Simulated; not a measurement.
The numbers below are computed, except where a source is named.
These are the eigenvalues of the occupied orbitals of an atom or ion with whole-number occupations (eV). Level of theory: scalar-relativistic Kohn-Sham, LDA (Slater exchange, VWN5 correlation), spin-polarised, spherical densities, finite nucleus; Fermi nuclear charge, rms radius of each element as measured or else 0.836 A^(1/3) + 0.57 fm (a radial shooting solver on a logarithmic mesh with Libxc functionals).

orbital  eigenvalue
1s up     -144104.1
1s down   -144097.9
2s up     -34272.42
2s down   -34266.96
2p up     -29412.16
2p down   -29405.43
3s up     -13887.84
3s down   -13867.24
3p up     -12492.00

Which element is it, and in what charge state? The configuration may be excited. Open shells, if any, are filled with parallel spins first.

Answer. Z = 98, californium, charge +85: Cf85+ in [Ne] 3s2 3p1. The list shows which subshells hold electrons but not how many an open one holds; the 1s level, -5295.7 hartree, gives Z - s = 102.9 by -(Z - s)^2/2, which with screening and relativity narrows Z to a few neighbours, and the depths of the outer levels then fix element, charge and occupations together.

Time and hardware: the calculation behind this took 0.11 s of wall time on one thread (processor not recorded).
